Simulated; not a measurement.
**Worked example: C2H6CdO + GaH2(NH2) → Cd(CH3)(OH) + CH6GaN**

Species: C2H6CdO `C[CH2][Cd][OH]`, singlet; GaH2(NH2), singlet; Cd(CH3)(OH), singlet; CH6GaN `C[NH][GaH2]`, singlet. The partners trade CH3 for H: C–CH3 and N–H bonds give way to C–H and N–CH3.

Shapes, held fixed at every level: PBE0-D4/def2-TZVP. Programs: an electronic-structure code. Electronic energies: no zero-point or thermal term.

At CCSD(T)/def2-TZVPP; 1 Eh = 2625.50 kJ/mol:

```
    species   energy (Eh)
    C2H6CdO   -322.368254
  GaH2(NH2)  -1980.546097
Cd(CH3)(OH)   -283.134598
     CH6GaN  -2019.771467
```

Question: Work out ΔE of the reaction at this level.

Answer: 
1. Products less reactants: (-283.134598) + (-2019.771467) − [(-322.368254) + (-1980.546097)] = 0.008286 Eh = +21.8 kJ/mol.

Other levels give +18.1 (CCSD(T)/def2-SVP) to +24.7 kJ/mol (MP2/def2-TZVPP). No measured value is set beside it here. For atoms past krypton def2 sets carry core potentials with scalar relativity. Relativity is left out for Ga. Outer-core shells of Cd, Ga are correlated, in sets that cover them unevenly.

Cost: 19 timed runs behind this (inputs of 6 to 10 atoms) needed 0.5 s to 3 min of wall time each (median 3.9 s), on 4 threads of various AMD EPYC and Arm Neoverse processors. The hosts were shared, so the times are rough. The program was a development build.
